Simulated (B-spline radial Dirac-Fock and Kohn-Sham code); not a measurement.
The Xe-like isoelectronic sequence (54 electrons), Z = 88 to 103

Calculated with a radial B-spline solver, using multi-electron Dirac-Fock with separately optimised hole states, Breit and Lamb-shift corrections added in first order. Binding energies in eV, tabulated ground configurations ([Kr] 4d10 4f8 throughout). The model has no electron correlation.

| ion | 2s | 3s | 3p1/2 | 3d3/2 | outermost level | NIST ionisation energy |
| --- | --- | --- | --- | --- | --- | --- |
| Ra³⁴⁺ | 20461.3 | 6029.2 | 5691.9 | 4452.9 | 1389.7 (4f) | 1390 ± 70 |
| Ac³⁵⁺ | 21125.1 | 6257.1 | 5912.9 | 4622.4 | 1463.0 (4f) | 1460 ± 70 |
| Th³⁶⁺ | 21803.9 | 6490.5 | 6139.4 | 4795.3 | 1538.1 (4f) | 1530 ± 80 |
| Pa³⁷⁺ | 22500.4 | 6730.0 | 6371.6 | 4971.4 | 1614.9 (4f) | 1600 ± 80 |
| U³⁸⁺ | 23212.0 | 6975.0 | 6609.7 | 5151.0 | 1693.4 (4f) | 1670 ± 80 |
| Np³⁹⁺ | 23943.0 | 7226.6 | 6853.8 | 5333.9 | 1773.7 (4f) | 1740 ± 90 |
| Pu⁴⁰⁺ | 24689.4 | 7483.7 | 7103.9 | 5520.1 | 1855.6 (4f) | 1820 ± 90 |
| Am⁴¹⁺ | 25455.3 | 7747.5 | 7360.2 | 5709.8 | 1939.3 (4f) | 1900 ± 90 |
| Cm⁴²⁺ | 26241.3 | 8017.9 | 7623.0 | 5902.8 | 2024.7 (4f) | 1980 ± 100 |
| Bk⁴³⁺ | 27045.6 | 8294.8 | 7892.3 | 6099.2 | 2111.8 (4f) | 2050 ± 100 |
| Cf⁴⁴⁺ | 27869.5 | 8578.3 | 8168.4 | 6299.1 | 2200.6 (4f) | 2130 ± 110 |
| Es⁴⁵⁺ | 28714.2 | 8868.8 | 8451.3 | 6502.3 | 2291.1 (4f) | 2220 ± 110 |
| Fm⁴⁶⁺ | 29579.7 | 9166.3 | 8741.3 | 6709.0 | 2383.3 (4f) | 2300 ± 120 |
| Md⁴⁷⁺ | 30467.4 | 9471.2 | 9038.6 | 6919.1 | 2477.2 (4f) | 2390 ± 120 |
| No⁴⁸⁺ | ? | ? | ? | ? | ? | ? |
| Lr⁴⁹⁺ | 32310.5 | 10103.5 | 9655.8 | 7349.6 | 2670.3 (4f) | 2570 ± 120 |

Task: Fill in the row of No⁴⁸⁺.

Result: 2s 31377.8, 3s 9783.6, 3p1/2 9343.4, 3d3/2 7132.6, outermost 2572.9 (4f), NIST 2470 ± 120 eV.

NIST's values are for the lowest levels; a dash marks a value that is missing or belongs to another shell. Their kind here: theoretical. Where a p, d or f shell is open in either ion the computed value averages over both j values and all terms, while the table refers to the lowest levels; that difference holds spin-orbit splitting (largest in heavy or highly charged ions), term energies where several electrons share open shells, and correlation, and it can reach 10 % or more.
